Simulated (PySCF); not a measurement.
The PySCF input:
```python
from pyscf import gto, scf, dft

mol = gto.Mole()
mol.atom = '''
    C     1.313529    0.256226   -0.021927
    C     0.025909    0.374083   -0.010223
    H     1.837879   -0.703925   -0.002493
    H     1.970538    1.113360   -0.052235
    C    -1.206401   -0.398851    0.024477
    H    -1.008352   -1.478408    0.050837
    H    -1.788968   -0.136455    0.908191
    H    -1.809314   -0.183320   -0.858262
'''
mol.basis = '6-31g*'
mol.charge = 0
mol.spin = 1
mol.verbose = 4
mol.build()

mf = dft.UKS(mol)
mf.xc = 'bhandhlyp'
mf.grids.atom_grid = (99, 590)
mf.grids.prune = None
mf.kernel()
```

Question: What does this run give for the dipole moment, HOMO energy, number of basis functions, <S^2>, nuclear repulsion energy?

Answer: 
* **dipole moment**: 0.80 D
* **HOMO energy**: -7.24 eV
* **number of basis functions**: 52
* **<S^2>**: 0.767
* **nuclear repulsion energy**: 64.2729 Eh

These values belong to the state on which the SCF converged, which isn't shown to be the lowest.

Question: Roughly what does it cost on one core?

Answer: roughly 30 core-seconds.
